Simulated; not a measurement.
A set of 12 reactions (redistribution), with CCSD(T)/CBS values in kJ/mol:

```tsv
reaction	ΔE
`F/C=[CH]\[GeH2][F]` + `FC(F)(F)[O][GeH3]` → `[F][GeH2][O]C(F)(F)F` + `F/C=[CH]/[GeH3]`	-2.6
`[F][GeH]([F])[GeH3]` + `ClC1BCC1` → `[F][GeH]([Cl])[GeH3]` + `FC1BCC1`	11.2
`CC[Se][SiH2]C` + `NB(O)O` → `CC[Se]B(O)O` + `C[SiH2]N`	49.6
`CO[Si](O)(Cl)Cl` + `F[CH]1[CH2][AlH]1` → `CO[SiH](Cl)Cl` + `[OH][Al]1[CH2][CH]1F`	-20.4
`FCO[SiH2][SeH]` + `[SiH3]C[SiH2]Br` → `[SiH3]C[SiH2][SeH]` + `FCO[SiH2]Br`	1.5
`CO[SiH2]BO` + `[NH2][AlH][AlH2]` → `OB[SiH2][AlH2]` + `C[O][AlH][NH2]`	-50.1
`O[SiH](O)N[SiH](F)F` + `CC[O][AlH2]` → `F[SiH](F)C[O][AlH2]` + `CN[SiH](O)O`	149.4
`CC[Se][SiH2]C` + `C[Se][BH][AlH2]` → `C[SiH2][Se][Se]C` + `CC[BH][AlH2]`	53.6
`[F][Zr]([F])([Cl])[Cl]` + `C[S][Zn][F]` → `C[S][Zr]([F])([F])[Cl]` + `[F][Zn][Cl]`	23.4
`FC[SiH2][SiH2]F` + `CN([SiH3])CF` → `FC[SiH2]CF` + `CN([SiH3])[SiH2]F`	-93.4
`O[Si]([SiH3])(S)Cl` + `C[Si]([SiH3])(Cl)Cl` → `O[Si]([SiH3])([SiH3])Cl` + `C[Si](S)(Cl)Cl`	9.1
`CO[SiH2]BO` + `FC[SiH2]O[SiH3]` → `CO[SiH2]B(O)F` + `C[SiH2]O[SiH3]`	-268.4
```

Computed with an electronic-structure code on PBE0-D4/def2-TZVP structures; ΔE is electronic, products minus reactants. CCSD(T)/CBS adds triple-zeta CCSD(T) − MP2 to the extrapolated MP2 energy (def2 sets, frozen cores). This one scheme is used for every species. Double bonds are as drawn, so ΔE can hold a change between cis and trans. DFT in def2-TZVPP. B3LYP here is the variant with VWN-RPA as its local correlation; programs differ in this. def2 core potentials past Kr. For Br, Ge, Se, Zr outer-core shells are correlated without core-valence functions, which leaves a few kJ/mol of doubt a bond. Scalar relativity is left out up to krypton. One conformer a species, not always the lowest. Close contacts that the SMILES don't draw, and that count in the energies: B···Cl 2.26 Å in `ClC1BCC1`; H···Zr 2.61 Å in `C[S][Zr]([F])([F])[Cl]`.

Give the mean, mean absolute and largest difference (level minus CCSD(T)/CBS, kJ/mol) for: PBE-D4, B3LYP-D4, ωB97X-V, PBE, PBE0, B3LYP, HF/def2-TZVPP, SCS-MP2/def2-TZVPP, CCSD/def2-TZVPP, HF/def2-QZVPP, MP2/def2-QZVPP, HF/CBS(def2), MP2/CBS(def2), CCSD/CBS(def2). (Best estimate.)

Computed: 
| level | mean | mean absolute | largest |
| --- | --- | --- | --- |
| PBE-D4 | 1.3 | 6.5 | 22.7 |
| B3LYP-D4 | -0.1 | 4.9 | -13.0 |
| ωB97X-V | 0.7 | 4.4 | 8.5 |
| PBE | 1.2 | 7.4 | 24.0 |
| PBE0 | 0.7 | 5.7 | 17.6 |
| B3LYP | -0.2 | 6.3 | 13.8 |
| HF/def2-TZVPP | -0.3 | 6.0 | -17.4 |
| SCS-MP2/def2-TZVPP | -0.1 | 2.1 | 4.4 |
| CCSD/def2-TZVPP | 0.0 | 0.9 | -3.0 |
| HF/def2-QZVPP | -0.5 | 6.0 | -18.8 |
| MP2/def2-QZVPP | -1.0 | 3.5 | -9.9 |
| HF/CBS(def2) | -0.5 | 6.0 | -19.0 |
| MP2/CBS(def2) | -1.1 | 3.2 | -9.7 |
| CCSD/CBS(def2) | -0.3 | 1.3 | -4.1 |

The largest T1 diagnostic in the set is 0.017, for `[F][Zr]([F])([Cl])[Cl]` (customary mark 0.02).

CCSD(T)/CBS is a level of theory with its own doubt, and the functionals carry their triple-zeta basis error, so these figures describe this set and don't rank the functionals.

Wall-clock times of runs on species here (3 to 15 atoms): PBE-D4/def2-TZVPP single point (46 runs), 0.85 to 8.5 s each on 2 to 4 threads, plus one NVIDIA H100 GPU for 6 of the runs; B3LYP-D4/def2-TZVPP single point (46 runs), 1.3 to 20 s each on 2 to 4 threads, plus one NVIDIA H100 GPU for 6 of the runs; wB97X-V/def2-TZVPP single point (46 runs), 2.1 to 30 s each on 2 to 4 threads, plus one NVIDIA H100 GPU for 6 of the runs; CCSD(T)/def2-QZVPP single point (3 runs), 9.1 to 30 s each on one NVIDIA H100 GPU, with 2 threads; PBE0-D4/def2-TZVP relaxation (46 runs), 4.8 s to 3.6 min each on 2 to 4 threads, plus one NVIDIA H100 GPU for 9 of the runs; PBE0-D4/def2-TZVP vibrational analysis (24 runs), 14 s to 6.1 min each on 2 to 4 threads, plus one NVIDIA H100 GPU for 4 of the runs. They ran on various AMD EPYC, Arm Neoverse and Intel Xeon processors (where recorded). Some hosts and some GPUs were shared, so the times are rough. The program was a development build.
